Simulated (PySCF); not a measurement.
Predicted microwave data (CAM-B3LYP/def2-SVPD in PySCF (dipole) on a GFN2-xTB geometry, gas phase) for one isomer of C5H8O2:

| Property | Result |
| --- | --- |
| Rotational constants | A = 6000, B = 2005, C = 1650 MHz |
| Dipole components | \|μa\| = 2.12 D, \|μb\| = 0.76 D, \|μc\| = 0.29 D |
| Inertial defect | -30.02 u·Å² |
| κ | -0.84 |

**Question.** Which structure is it? (One computed conformer of each.)
A. `[OH:1][CH2:2][C@H:3]1[CH2:4][CH:5]=[CH:6][O:7]1` with H–O1–C2–C3 50°, O1–C2–C3–C4 180°
B. `[CH2:1]=[CH:2][C@H:3]([CH3:4])[C:5](=[O:6])[OH:7]` with C1–C2–C3–C4 -129°, C2–C3–C5–O6 80°, C3–C5–O7–H 177° (2-methyl-3-butenoic acid)
C. `C1([C@H](C)O[C@@H]1C)=O`

**Answer.** A. It is OC[C@H]1CC=CO1, an asymmetric top, point group C1. The candidates at the same level (rigid rotor, commonest isotopes):

```tsv
SMILES	A (MHz)	B (MHz)	C (MHz)	μa (D)	μb (D)	μc (D)	Δ (u·Å²)	point group	rotor
C[C@@H]1O[C@H](C)C1=O	3517	2623	1897	0.00	1.16	0.08	-69.92	Cs	asymmetric top
C=C[C@H](C)C(=O)O	3475	2169	1661	0.85	0.67	1.27	-74.23	C1	asymmetric top
OC[C@H]1CC=CO1	6000	2005	1650	2.12	0.76	0.29	-30.02	C1	asymmetric top
```

`C[C@@H]1O[C@H](C)C1=O` has A 41 % too low; `C=C[C@H](C)C(=O)O` has A 42 % too low. No structure here is proved a minimum.

Cost: 3 timed runs behind this (TDDFT CAM-B3LYP/def2-SVPD; inputs of 15 atoms) needed 41 to 57 s of wall time each, on one thread (processor not recorded).
